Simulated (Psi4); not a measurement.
Cl3Sc, triplet, at a GFN2-xTB geometry (such geometries of metal compounds can be far from the true shape) (the multiplicity is a formal guess).

Psi4 was given this input:
```
memory 2 GB

molecule {
0 3
  Sc   -0.30552139   -0.02338124    0.21340739
  Cl    1.77321599   -0.12643045   -0.81540043
  Cl   -0.59284853   -1.15055849    2.19835470
  Cl   -0.80295868    1.30587166   -1.64657517
}

set basis def2-svp
set reference uhf

energy('scf')
print_variables()
```

Q: What does this run give for the number of basis functions, dipole moment, total energy, nuclear repulsion energy, <S^2>?

A: 
number of basis functions: 85
dipole moment: 2.46 D
total energy: -2137.8613 Eh
nuclear repulsion energy: 366.2096 Eh
<S^2>: 2.015

These values belong to the state on which the SCF converged, which isn't shown to be the lowest.
